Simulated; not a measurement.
Values are calculated unless marked as measured or tabulated.
Sg III, 104 electrons, occupied as [Rn] 5f14 6d3 7s1. Code: a radial shooting solver on a logarithmic mesh with Libxc functionals. Model: scalar-relativistic Kohn-Sham, PBE, spin-polarised, spherical densities, finite nucleus; open shells are filled with parallel spins first (spin-orbit coupling, left out, can overturn this in heavy ions); Fermi nuclear charge, rms radius 5.97 fm (estimated from 0.836 A^(1/3) + 0.57 fm).

Normalised radial functions P(r) = r R(r), r in bohr:

```
   r/bohr * 6p down, o 7s up (the largest magnitude, 1.02, reaches the edge; | marks zero, & curves that meet)
 0.001923                             * o
 0.002606                             * o
 0.003561                             |*o
 0.004865                             |*o
 0.006646                             |o*
 0.009079                             |o *
   0.0123                             o   *
  0.01681                            o|    *
  0.02297                           o |    *
  0.03137                           o |    *
  0.04286                            o| *
  0.05809                          *  |o
  0.07936                      *      |  o
   0.1084                       *     | o
   0.1481                           o | *
   0.2007                        o    |         *
   0.2742                             o     *
   0.3746                    *        |     o
   0.5118               *             |  o
   0.6992                      o      | *
   0.9476                   o         |                     *
    1.295                             |o                         *
    1.769                             |             o   *
    2.416                             |      *            o
    3.301                             | *           o
    4.474                             *     o
    6.112                             *o
     8.35                             &
```

6p down: eigenvalue -57.274 eV, 4 radial nodes at r = 0.0490, 0.139, 0.313, 0.682 bohr, <r> = 1.35 bohr, 90 % of the charge inside 1.94 bohr. 7s up: eigenvalue -22.723 eV, 6 radial nodes at r = 0.0116, 0.0496, 0.129, 0.278, 0.573, 1.28 bohr, <r> = 2.63 bohr, 90 % of the charge inside 3.75 bohr.

Timing: the calculation behind this took 0.47 s on one thread (processor not recorded).
